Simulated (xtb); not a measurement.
xtb input (GFN2-xTB):

```bash
xtb mol.xyz --gfn 2 --sp --chrg 0 --uhf 1
```
mol.xyz:
```
5

F      0.09702274    -0.21372001    -0.65924507
F      1.90222738    -0.51284677     0.82747112
H      1.11828981    -0.37846213     0.19861246
F     -2.00182361     0.73223562    -0.15073984
H     -1.09512840     0.32744259    -0.35598838
```

End of the output:

```
         :::::::::::::::::::::::::::::::::::::::::::::::::::::
         ::                     SUMMARY                     ::
         :::::::::::::::::::::::::::::::::::::::::::::::::::::
         :: total energy             -15.089518420163 Eh    ::
         :: gradient norm              0.016151091243 Eh/a0 ::
         :: HOMO-LUMO gap             17.670516479800 eV    ::
         ::.................................................::
         :: SCC energy               -15.107498936209 Eh    ::
         :: -> isotropic ES            0.032655182830 Eh    ::
         :: -> anisotropic ES          0.006101271395 Eh    ::
         :: -> anisotropic XC         -0.001931820383 Eh    ::
         :: -> dispersion             -0.000581681245 Eh    ::
         :: repulsion energy           0.017980516046 Eh    ::
         :: add. restraining           0.000000000000 Eh    ::
         :: total charge              -0.000000000000 e     ::
         :::::::::::::::::::::::::::::::::::::::::::::::::::::

           -------------------------------------------------
          |                Property Printout                |
           -------------------------------------------------

    * Orbital Energies and Occupations

         #    Occupation            Energy/Eh            Energy/eV
      -------------------------------------------------------------
         1        2.0000           -0.8434425             -22.9512
         2        2.0000           -0.8332415             -22.6737
         3        2.0000           -0.8191928             -22.2914
         4        2.0000           -0.6060384             -16.4911
         5        2.0000           -0.5825021             -15.8507
         6        1.9997           -0.5403182             -14.7028
         7        1.9951           -0.5377429             -14.6327
         8        1.9589           -0.5356838             -14.5767
         9        1.9384           -0.5352785             -14.5657
        10        1.8889           -0.5346657             -14.5490
        11        1.8794           -0.5345782             -14.5466
        12        1.3395           -0.5320584             -14.4780 (HOMO)
        13                          0.1173212               3.1925 (LUMO)
        14                          0.1729378               4.7059
      -------------------------------------------------------------
                  HL-Gap            0.6493795 Eh           17.6705 eV
             Fermi-level           -0.3700295 Eh          -10.0690 eV

     #   Z          covCN         q      C6AA      α(0)
     1   9 F        0.443    -0.353    13.130     4.255
     2   9 F        0.732    -0.279    12.093     4.107
     3   1 H        0.953     0.456     0.387     0.972
     4   9 F        0.732    -0.279    12.093     4.107
     5   1 H        0.953     0.456     0.387     0.972

 Mol. C6AA /au·bohr⁶  :        138.602391
 Mol. C8AA /au·bohr⁸  :       2295.254461
 Mol. α(0) /au        :         14.412777

Wiberg/Mayer (AO) data.
largest (>0.10) Wiberg bond orders for each atom

 ---------------------------------------------------------------------------
     #   Z sym  total        # sym  WBO       # sym  WBO       # sym  WBO
 ---------------------------------------------------------------------------
     1   9 F    0.605 --     3 H    0.200     5 H    0.200     2 F    0.102
                             4 F    0.102
     2   9 F    0.742 --     3 H    0.591     1 F    0.102
     3   1 H    0.792 --     2 F    0.591     1 F    0.200
Note: The following floating-point exceptions are signalling: IEEE_UNDERFLOW_FLAG IEEE_DENORMAL
normal termination of xtb
     4   9 F    0.742 --     5 H    0.591     1 F    0.102
     5   1 H    0.792 --     4 F    0.591     1 F    0.200
 ---------------------------------------------------------------------------

Topologies differ in total number of bonds
Writing topology from bond orders to xtbtopo.mol

molecular dipole:
                 x           y           z       tot (Debye)
 q only:        0.008      -0.017      -0.053
   full:        0.025      -0.054      -0.168       0.453
molecular quadrupole (traceless):
                xx          xy          yy          xz          yz          zz
 q only:       -2.913       1.782       1.859      -1.190       0.065       1.054
  q+dip:       -4.457       2.645       2.690      -1.822       0.198       1.767
   full:       -4.410       2.604       2.639      -1.803       0.210       1.771

           -------------------------------------------------
          | TOTAL ENERGY              -15.089518420163 Eh   |
          | GRADIENT NORM               0.016151091243 Eh/α |
          | HOMO-LUMO GAP              17.670516479800 eV   |
           -------------------------------------------------

------------------------------------------------------------------------
------------------------------------------------------------------------
 total:
 SCF:
```
